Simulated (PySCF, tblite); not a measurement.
2-isopropylpyridine, C8H11N.
Numbering: `[CH3:1][CH:2]([CH3:3])[c:4]1[cH:5][cH:6][cH:7][cH:8][n:9]1` (hydrogens: H10, H11, H12 on C1; H13 on C2; H14, H15, H16 on C3; H17 on C5; H18 on C6; H19 on C7; H20 on C8)

The geometry is computed with GFN2-xTB (gas phase).

What internal coordinates does the optimisation give?

```json
{"bond": "C1–C2, C2–C3", "length (Å)": "1.529"}
{"bond": "C2–C4", "length (Å)": "1.507"}
{"bond": "C4–C5", "length (Å)": "1.392"}
{"bond": "C5–C6", "length (Å)": "1.384"}
{"bond": "C6–C7", "length (Å)": "1.386"}
{"bond": "C7–C8", "length (Å)": "1.386"}
{"bond": "C8–N9", "length (Å)": "1.319"}
{"bond": "C4–N9", "length (Å)": "1.328"}
{"bond": "C1–H10 and 5 like bonds", "length (Å)": "1.087"}
{"bond": "C2–H13", "length (Å)": "1.095"}
{"bond": "C5–H17", "length (Å)": "1.080"}
{"bond": "C6–H18", "length (Å)": "1.081"}
{"bond": "C7–H19", "length (Å)": "1.079"}
{"bond": "C8–H20", "length (Å)": "1.083"}
```

Bonds in one row agree within 0.01 Å and their mean is given. A selection of angles:
```json
{"angle": "C1–C2–C3", "degrees": "110.7"}
{"angle": "C1–C2–C4", "degrees": "109.5"}
{"angle": "C2–C4–C5", "degrees": "121.8"}
{"angle": "C2–C4–N9", "degrees": "116.4"}
{"angle": "C5–C4–N9", "degrees": "121.8"}
{"angle": "C4–C5–C6", "degrees": "119.0"}
{"angle": "C5–C6–C7", "degrees": "118.8"}
{"angle": "C6–C7–C8", "degrees": "117.8"}
{"angle": "C7–C8–N9", "degrees": "123.5"}
{"angle": "C4–N9–C8", "degrees": "119.0"}
```

Dihedral angles: C1–C2–C4–C5 119° (anticlinal).

The 6-membered ring C4–C5–C6–C7–C8–N9 has internal angles of 117.8° to 123.5° (sum 720°, against 720° for a flat polygon); it is planar, 0.00 Å rms from its mean plane, widest ring torsion 0°. Of the pairs four or more bonds apart, N9···H16 is among the closest relative to their van der Waals radii: 2.63 Å, 95 % of the sum of Bondi's values. The C–C distances run from 1.384 Å (C5–C6, aromatic) to 1.529 Å (C2–C3, drawn single), a spread of 0.145 Å.

Point group: Cs (every atom within 0.08 Å of its image). Its GFN2-xTB frequencies are all real (lowest 24 cm⁻¹). One conformer, not necessarily the lowest. 2 starts were optimised and ended at 0.00 and 0.11 kcal/mol (GFN2-xTB); the lowest of these is shown.

Timing: one of the runs behind this, the PBE0/pcSseg-1 NMR shielding run (20 atoms in its input), took 51 s of wall time on one thread (processor not recorded).
